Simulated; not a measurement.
PBE against B3LYP (VWN5) for [H5O7Si2]−, multiplicity 1. Each level is taken at its own relaxed geometries (where no basis is named, def2-SVPD; DFT functionals carry a dispersion term only where D3 is named).

The structure compared is the lowest at B3LYP (VWN5) among those that both levels reach and that pass the checks made (modes over 15 cm⁻¹, clear bonding, no singlet with degenerate open orbitals and, where defined, T1 under 0.022 for singlets or 0.03 for open shells and <S²> within 0.1 of the pure value). Its geometry at B3LYP (VWN5):

```xyz
14

O      0.0492     1.0114     1.7120
Si     0.6911    -0.3645     1.2300
O      0.1078    -1.7674     1.9834
O      2.3720    -0.4882     1.4143
O      0.3774    -0.6470    -0.4161
Si    -0.6517     0.2404    -1.3603
O      0.0467     0.7513    -2.7964
O     -1.8621    -0.7752    -1.9198
O     -1.1742     1.5474    -0.5088
H     -0.3026    -1.5502     2.8262
H      2.7819     0.3823     1.4055
H      0.4371     1.6274    -2.7212
H     -2.0909    -1.4658    -1.2898
H     -0.7819     1.4980     0.4411
```
Charge -1, spin multiplicity 1.

At PBE another end (same bonds; that end against this one: another conformation or arrangement; C1) lies 0.3 kcal/mol lower; it is left out because the other level gives no like end that passes the checks.

```csv
quantity,PBE,B3LYP (VWN5),PBE − B3LYP (VWN5)
shortest O–H bond (Å),0.970,0.962,+0.008
longest O–H bond (Å),1.071,1.029,+0.042
shortest O–Si bond (Å),1.611,1.593,+0.018
longest O–Si bond (Å),1.716,1.699,+0.017
highest mode (cm⁻¹),3790,3896,-106
harmonic zero-point energy (kcal/mol),48.50,50.36,-1.86
```

Energy differences are electronic, without zero-point terms. The ab initio and DFT runs are restricted. B3LYP (VWN5) started from a stationary point reached with GFN2-xTB; PBE started from a stationary point reached with GFN2-xTB. Only some starts were tried; other isomers or loose complexes may lie lower. Modes are matched by rank, not by symmetry. 

B3LYP (VWN5) is itself an approximate functional, so these are differences between two approximations. Differences are taken before rounding.
Bonds are judged by distance (1.2 times the sum of covalent radii, 1.32 for bridging hydrogen, 1.5 where pieces are held stiffly; atoms across a flat four-ring of two O, N, S or halogen bridges, and doubly bridged s-block atoms, are not joined).
